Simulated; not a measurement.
Reaction (ligand exchange at the Si–S bond): `O[SiH2]S[SiH](Cl)Cl` + `C=C[SiH](O)O` → `C=C[SiH](O)O[SiH2]O` + `S[SiH](Cl)Cl`

Gas-phase electronic energies from the program, PBE0-D4/def2-TZVP geometries. CBS: MP2 limit from def2 TZ/QZ plus the TZ coupled-cluster correction, frozen cores. Functionals use def2-TZVPP. One conformer a species, not always the lowest.

`O[SiH2]S[SiH](Cl)Cl`:

Cartesian coordinates in Å:
```
O 1.467 -1.731 -0.522
Si 1.459 -0.100 -0.449
S -0.284 0.775 -1.369
Si -1.500 0.732 0.346
Cl -1.580 -1.161 1.155
Cl -3.380 1.291 -0.197
H 0.735 -2.188 -0.100
H 1.498 0.397 0.951
H 2.615 0.365 -1.239
H -1.031 1.619 1.424
```

`C=C[SiH](O)O`:

Z-matrix (Å, degrees):
```
Si
C 1 1.850
O 1 1.645 2 111.7
O 1 1.645 2 105.0 3 122.8
H 1 1.482 2 113.5 3 -116.0
C 2 1.331 1 123.3 3 -125.4
H 2 1.089 1 118.4 3 54.2
H 3 0.959 1 116.8 2 49.8
H 4 0.958 1 117.3 2 173.4
H 6 1.087 2 122.2 1 179.5
H 6 1.086 2 121.3 1 -0.5
```

`C=C[SiH](O)O[SiH2]O`:

Cartesian coordinates in Å:
```
C -0.495 1.484 1.873
C -0.045 0.236 1.980
Si -0.220 -1.007 0.628
O 1.296 -1.575 0.303
O -0.859 -0.291 -0.694
Si -0.333 0.399 -2.084
O 1.085 -0.260 -2.572
H -0.390 2.209 2.676
H -0.990 1.834 0.972
H 0.441 -0.062 2.907
H -1.098 -2.147 0.991
H 1.352 -2.448 -0.090
H -0.196 1.857 -1.834
H -1.309 0.132 -3.161
H 1.760 -0.361 -1.896
```

`S[SiH](Cl)Cl`:

Z-matrix (Å, degrees):
```
Si
Cl 1 2.036
Cl 1 2.042 2 110.0
S 1 2.113 2 105.8 3 121.1
H 1 1.474 2 109.1 3 -116.8
H 4 1.346 1 92.9 2 -178.6
```

Task: Is it downhill or uphill in electronic energy at CCSD(T)/CBS, and by how much? (Best estimate.)

Result: The calculation gave: Downhill: ΔE = -0.51 eV.

Task: What do these levels give: r2SCAN-D4, PBE0-D4, ωB97X-V, B2PLYP, PBE0, HF/def2-TZVPP, MP2/def2-TZVPP, CCSD/def2-TZVPP, CCSD(T)/def2-TZVPP, HF/def2-QZVPP, SCS-MP2/def2-QZVPP, HF/CBS(def2)? (An estimate is asked.)

Result: the program gave: r2SCAN-D4 -0.47, PBE0-D4 -0.40, ωB97X-V -0.52, B2PLYP -0.56, PBE0 -0.42, HF/def2-TZVPP -0.77, MP2/def2-TZVPP -0.49, CCSD/def2-TZVPP -0.60, CCSD(T)/def2-TZVPP -0.55, HF/def2-QZVPP -0.79, SCS-MP2/def2-QZVPP -0.55, HF/CBS(def2) -0.79 eV.

Largest T1 diagnostic among the species: 0.012.

From PBE to PBE0 (25 % exact exchange), in def2-TZVPP and without D4, ΔE moves by −0.06 eV. The D4 term adds +0.03 eV with B3LYP and +0.02 eV with PBE0; it sums over pairs of atoms, weighted by their polarisabilities, and B3LYP, whose exchange is more repulsive, gets the larger term.

B3LYP here is the variant with VWN-RPA as its local correlation; programs differ in this.

Wall-clock times of runs on species here (6 to 15 atoms): PBE0-D4/def2-TZVPP single point (4 runs), 2.1 to 6.5 s each on 2 to 4 threads, plus one NVIDIA H100 GPU for 2 of the runs; wB97X-V/def2-TZVPP single point (4 runs), 3.2 to 6.5 s each on 2 to 4 threads, plus one NVIDIA H100 GPU for 2 of the runs; CCSD(T)/def2-TZVPP single point (4 runs), 8 s to 2.3 min each on 2 to 4 threads, plus one NVIDIA H100 GPU for 2 of the runs; PBE0-D4/def2-TZVP vibrational analysis (2 runs), 68 s to 2.1 min each on 2 to 4 threads. They ran on AMD EPYC 7R13 or Arm Neoverse V2 (where recorded). Some hosts and some GPUs were shared, so the times are rough. The program was a development build.
